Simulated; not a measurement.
`C[Se][AlH][F]` + `C[NH][Zr]([OH])([OH])[OH]` → `C[Se][Zr]([OH])([OH])[OH]` + `C[NH][AlH][F]`  (redistribution)

Program: an electronic-structure code. Geometries: PBE0-D4/def2-TZVP. ΔE: electronic, gas phase. CCSD(T)/CBS is the MP2 limit (def2-TZVPP, def2-QZVPP) plus CCSD(T) − MP2 in def2-TZVPP, frozen cores. def2 core potentials past Kr. For Se, Zr outer-core shells are correlated without core-valence functions, which leaves a few kJ/mol of doubt a bond. Scalar relativity is left out up to krypton. Each species was taken in one conformer, which may not be the lowest.

`C[Se][AlH][F]`:

Z-matrix (Å, degrees):
```
C
Se 1 1.967
H 1 1.087 2 108.0
H 1 1.089 2 111.1 3 120.3
H 1 1.087 2 108.1 3 -119.3
Al 2 2.290 1 96.1 3 -120.9
F 6 1.647 2 118.5 1 180.0
H 6 1.575 2 121.7 1 -0.0
```

`C[NH][Zr]([OH])([OH])[OH]`:

Cartesian coordinates in Å:
```
C -0.677 0.657 -1.900
N -0.070 -0.364 -1.074
Zr 0.266 -0.331 0.932
O 1.942 0.575 1.330
O 0.396 -2.181 1.490
O -1.181 0.691 1.720
H -0.991 1.501 -1.280
H 0.012 1.052 -2.658
H -1.574 0.296 -2.420
H 0.179 -1.181 -1.618
H 2.723 1.026 1.023
H 0.637 -2.905 2.060
H -1.661 1.162 2.394
```

`C[Se][Zr]([OH])([OH])[OH]`:

```xyz
12

C     1.047    1.998    0.553
Se   -0.883    1.751    0.246
Zr   -0.675   -0.793   -0.239
O     0.535   -0.993   -1.723
O     0.085   -1.648    1.302
O    -2.451   -1.390   -0.637
H     1.630    1.528   -0.238
H     1.236    3.070    0.542
H     1.327    1.590    1.522
H     0.790   -1.109   -2.634
H     0.631   -2.131    1.915
H    -3.272   -1.873   -0.610
```

`C[NH][AlH][F]`:

Cartesian coordinates in Å:
```
C -1.275 -0.180 -0.011
N 0.015 0.189 0.532
Al 1.571 0.118 -0.283
F 2.907 0.600 0.560
H -1.975 0.663 -0.033
H -1.162 -0.530 -1.040
H -1.747 -0.992 0.555
H -0.049 0.516 1.484
H 1.715 -0.384 -1.765
```

```tsv
species	CCSD/def2-TZVPP energy (Eh)
`C[Se][AlH][F]`	-2782.38689
`C[NH][Zr]([OH])([OH])[OH]`	-369.37943
`C[Se][Zr]([OH])([OH])[OH]`	-2714.24452
`C[NH][AlH][F]`	-437.53030
```

Task: Work out ΔE.

Result: ΔE = (-2714.24452) + (-437.53030) − (-2782.38689) − (-369.37943) = -0.00850 Eh = -0.23 eV. CCSD(T)/CBS gives -0.21 eV.

Task: What do rigid-rotor, harmonic-oscillator terms from PBE0-D4/def2-TZVP frequencies (298.15 K, 1 bar) make of the CCSD(T)/CBS value? (Estimate.)

Result: Computed: ΔZPE = +0.01 eV, ΔH = -0.19 eV, ΔS = 6 J/(mol·K), ΔG = -0.21 eV. Modes under 50 cm⁻¹ make the entropy rough.

Largest T1 diagnostic among the species: 0.016.

Leaving LDA and LC-ωPBE aside and taking each functional with its dispersion term where it has one, the values, not all of them listed here, spread over 0.12 eV, from BHLYP-D4 to revPBE-D4. LDA lies −0.04 eV from PBE without D4. From BLYP to BHLYP (50 % exact exchange), in def2-TZVPP and without D4, ΔE moves by −0.05 eV.

Wall-clock times of runs on species here (8 to 13 atoms): revPBE-D4/def2-TZVPP single point (4 runs), 1.3 to 5.5 s each on 2 to 8 threads, plus one NVIDIA H100 GPU for one of the runs; BHLYP-D4/def2-TZVPP single point (4 runs), 1.9 to 6 s each on 2 to 8 threads, plus one NVIDIA H100 GPU for one of the runs; MP2/def2-QZVPP single point (4 runs), 12 to 22 s each on 2 to 8 threads, plus one NVIDIA H100 GPU for one of the runs; PBE0-D4/def2-TZVP vibrational analysis (4 runs), 75 s to 3.1 min each on 2 to 8 threads, plus one NVIDIA H100 GPU for one of the runs. They ran on AMD EPYC 7R13 or Arm Neoverse V2 (where recorded). Some hosts and some GPUs were shared, and the program was a development build.
